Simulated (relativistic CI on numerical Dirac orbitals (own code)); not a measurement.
Method of calculation: Dirac-Coulomb-Breit CI, KLI orbitals optimised for each configuration, model QED, unscaled Slater integrals (own radial code, finite nucleus).

The strongest absorption lines from the ground level of an ion, among the configurations computed and to levels below about 762 eV (vacuum wavelength in nm, gf): 2.4163 (5.3), 2.4342 (1.1), 2.4483 (2.2), 2.4490 (0.33), 2.5992 (0.86), 2.8097 (0.28), 2.8158 (0.39), 2.8537 (0.36).

Q: Which ion is it?
A. Bh⁶⁸⁺
B. Md⁶²⁺
C. Bh⁷⁰⁺
D. Nh⁷⁴⁺

A: A. Bh⁶⁸⁺ has 39 electrons and the ground level 4s²4p⁶4d³ ²D3/2; the strongest line goes to 4s²4p⁶4d²4f ²F°5/2. The pattern of lines fixes the number of electrons, and along that sequence the line energies rise steadily with the charge (about as its square where n changes within one kind of shell, about linearly where n is kept but much faster in heavy ions where fine structure, which grows about as Z⁴, sets the gap, and irregularly where shells cross), which fixes Z. Configurations outside the model, such as inner-shell arrays, can give stronger lines. At this charge energies of transitions that change n are usually good to better than 1 %, and those within a shell (Δn = 0) to a few per cent.

LS names give the leading component of a level, which can be under half, so a name can repeat, a term be missing and a line seem to break the LS rules.

Time and hardware: the run behind this needed 1.2 s on one thread of Intel Xeon 6975P-C (Granite Rapids). The host was shared, so the time is rough.
